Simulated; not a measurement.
Program: an electronic-structure code.

input.yaml

```yaml
crystal:
  periodic: [false, false, false]
  atoms:
    - { symbol: W, position_ang: [0.13521, -0.196526, 0.186705] }
    - { symbol: F, position_ang: [0.420251, -0.706582, 1.957647] }
    - { symbol: H, position_ang: [1.51441, -0.115009, -0.772299] }
    - { symbol: H, position_ang: [0.374144, 1.242562, -0.662926] }
    - { symbol: H, position_ang: [-1.214269, 0.750746, -0.13026] }
    - { symbol: H, position_ang: [-1.18511, -1.083935, -0.368757] }
    - { symbol: H, position_ang: [0.373371, -1.564165, -0.767934] }
    - { symbol: O, position_ang: [1.040852, 1.614054, 1.493938] }
    - { symbol: H, position_ang: [1.599678, 2.260444, 1.04868] }
    - { symbol: H, position_ang: [0.28521, -0.096526, 0.186705] }
basis:
  gaussian: { orbitals: def2-SVP }
hamiltonian:
  xc: pbe0
neb:
  order_check: false
  images: 2
  f_tol: 0.03
  max_iterations: 8
  climbing: true
  final_atoms:
    - { symbol: W, position_ang: [0.18982198, 0.36449251, -0.08199567] }
    - { symbol: F, position_ang: [-0.06914747, 1.22519121, 2.29317844] }
    - { symbol: H, position_ang: [0.9098085, -1.00620445, 0.50031461] }
    - { symbol: H, position_ang: [-1.41792308, 0.66087709, 0.3598695] }
    - { symbol: H, position_ang: [-0.76811746, -0.91060111, 0.43748006] }
    - { symbol: H, position_ang: [0.33677539, -0.95987208, -1.08272936] }
    - { symbol: H, position_ang: [0.23955174, 0.64009419, -1.7604501] }
    - { symbol: O, position_ang: [1.73212794, 1.25238951, 0.70668395] }
    - { symbol: H, position_ang: [2.57326295, 0.80619443, 0.86220462] }
    - { symbol: H, position_ang: [0.82574152, 1.45514071, 2.04814494] }
  initial_path: idpp
```

Command:

```bash
$ dft run input.yaml --threads 2 --pin off --max-ram 3072MiB --backend cpu --events-out ev --progress --plain --runs-dir out
```

**Question.** What happens when this is run, and what is wrong with the input?

**Answer.** The last atom was typed 0.18 Å from the first. The program accepted the input, but its numbers aren't properties of this system. The run ended unconverged.

```
WARN: NEB end point (image 0): max|allowed force component| = 5.175e3 eV/Å (the criterion of neb.relax_end_points is 1.000e-2). That is over neb.f_tol: it is no minimum, so the barrier can be far off. Relax it first
NEB end point (image 3): max|allowed force component| = 1.055e-2 eV/Å (the criterion of neb.relax_end_points is 1.000e-2)
NEB iter   1: max|band force component| = 5.135e1 eV/Å  barrier→ = 0.0000 eV  barrier← = 841.4299 eV  Δτ_max = 0.2000 Å  (136 SCF iters)
NEB iter   2: max|band force component| = 2.325e1 eV/Å  barrier→ = 0.0000 eV  barrier← = 841.4299 eV  Δτ_max = 0.2000 Å  (90 SCF iters)
NEB iter   3: max|band force component| = 1.171e1 eV/Å  barrier→ = 0.0000 eV  barrier← = 841.4299 eV  Δτ_max = 0.1995 Å  (81 SCF iters)
NEB iter   4: max|band force component| = 7.093e0 eV/Å  barrier→ = 0.0000 eV  barrier← = 841.4299 eV  Δτ_max = 0.1997 Å  (77 SCF iters)
NEB iter   5: max|band force component| = 4.439e0 eV/Å  barrier→ = 0.0000 eV  barrier← = 841.4299 eV  Δτ_max = 0.2000 Å  (76 SCF iters)
NEB iter   6: max|band force component| = 4.637e0 eV/Å  barrier→ = 0.0000 eV  barrier← = 841.4299 eV  Δτ_max = 0.1028 Å  (77 SCF iters)
NEB iter   7: max|band force component| = 3.825e0 eV/Å  barrier→ = 0.0000 eV  barrier← = 841.4299 eV  Δτ_max = 0.1016 Å  (76 SCF iters)
NEB iter   8: max|band force component| = 2.620e0 eV/Å  barrier→ = 0.0000 eV  barrier← = 841.4299 eV  Δτ_max = 0.0977 Å  (73 SCF iters)
Error: NEB band did not converge after 8 iterations: max|band force component| = 2.62e0 eV/Å (threshold 3.0e-2); raise `neb.max_iterations` in a new run, which can start from the last band evaluated (`neb.initial_path`, with `crystal.atoms` and `neb.final_atoms` set to its first and last images), …
```

Timing: the PBE0/def2-SVP path search behind this (10 atoms in its input) lasted 53 s of wall time on 2 threads of AMD EPYC 7R43 (Zen 3), with a peak memory of 0.2 GiB. The host was shared with other jobs. The program was a development build.
